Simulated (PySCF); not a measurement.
Here is a job for PySCF.
```python
from pyscf import gto, scf

mol = gto.M(
    atom='''
Se    0.00000000    0.00000000    0.00000000
''',
    basis='cc-pvdz',
    charge=1,
    spin=3,
    verbose=4,
)

mf = scf.UHF(mol)
mf = mf.density_fit(auxbasis='def2-universal-jkfit')
mf.kernel()
```

**Question.** What does this run give for the HOMO energy, number of basis functions, total energy?

**Answer.** 
| Quantity | Value |
|---|---|
| HOMO energy | -21.45 eV |
| number of basis functions | 27 |
| total energy | -2399.4828 Eh |

These values belong to the state on which the SCF converged, which isn't shown to be the lowest.
